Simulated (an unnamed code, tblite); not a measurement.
Cost and result up the ladder for cis-ZrF2(guanMe)2 (C₁₀H₂₄F₂N₆Zr) (43 atoms). Total charge 0; singlet. Geometry: PBE-D4/def2-SVP.

```xyz
43

Zr   -1.806   -0.525    0.003
F    -3.341    0.026   -1.071
F    -2.805   -1.810    1.082
N    -0.793    1.494    0.020
C     0.134    2.161   -0.867
C    -0.733    1.562    1.363
N    -0.180    2.620    2.061
C    -0.260    3.981    1.566
C     0.479    2.429    3.338
N    -1.274    0.471    1.944
C    -1.866    0.457    3.265
H     1.128    2.339   -0.394
H    -0.238    3.145   -1.236
H     0.290    1.526   -1.763
H    -0.971    4.032    0.722
H    -0.640    4.651    2.369
H     0.724    4.381    1.229
H     0.675    1.354    3.503
H    -0.115    2.817    4.198
H     1.459    2.956    3.338
H    -2.692   -0.282    3.277
H    -1.153    0.149    4.065
H    -2.284    1.448    3.558
N    -0.827   -1.078   -1.941
C    -1.337   -1.378   -3.262
C     0.213   -1.714   -1.362
N     1.245   -2.311   -2.062
C     1.698   -1.794   -3.339
C     1.904   -3.507   -1.572
N     0.128   -1.690   -0.019
C     1.268   -1.763    0.866
H    -1.161   -2.438   -3.559
H    -0.900   -0.734   -4.060
H    -2.430   -1.195   -3.271
H     1.291   -0.781   -3.501
H     2.809   -1.718   -3.339
H     1.403   -2.437   -4.200
H     1.331   -3.931   -0.728
H     2.949   -3.320   -1.235
H     1.938   -4.274   -2.377
H     1.062   -1.144    1.764
H     1.479   -2.794    1.233
H     2.203   -1.382    0.393
```

The unnamed code on 2 threads of AMD EPYC 7R13 on a shared host and a share (18 GiB) of an NVIDIA H100 80GB HBM3; xTB runs through tblite. Times are rough, summed over both states, and most runs start from the orbitals of an earlier one. PBE0-D4/def2-TZVP serves as the yardstick here, not as an exact answer. The other state is a triplet.

In the def2 sets Zr takes a core potential; there is no spin–orbit coupling. The xTB rows come from tblite. Single mean-field runs in def2-TZVP are fitted with def2-universal-jkfit.

xTB has no spin-polarisation term.

```json
{"level": "GFN1-xTB", "functions": "129", "vertical triplet (eV)": "2.65", "difference from PBE0-D4/def2-TZVP (eV)": "-1.48"}
{"level": "r2SCAN-D4/def2-TZVP", "functions": "742", "vertical triplet (eV)": "3.88", "difference from PBE0-D4/def2-TZVP (eV)": "-0.24"}
{"level": "GFN2-xTB", "functions": "105", "vertical triplet (eV)": "3.59", "difference from PBE0-D4/def2-TZVP (eV)": "-0.53"}
{"level": "PBE-D4/def2-TZVP (with forces)", "functions": "742", "vertical triplet (eV)": "3.67", "difference from PBE0-D4/def2-TZVP (eV)": "-0.45"}
{"level": "PBE0-D4/def2-TZVP", "functions": "742", "vertical triplet (eV)": "4.12", "difference from PBE0-D4/def2-TZVP (eV)": "0.00"}
```

Question: Estimate how long each takes.

Answer: PBE0-D4/def2-TZVP 26 s; PBE-D4/def2-TZVP (with forces) 29 s; r2SCAN-D4/def2-TZVP 32 s. On shared hardware such times vary by a factor of up to 3.
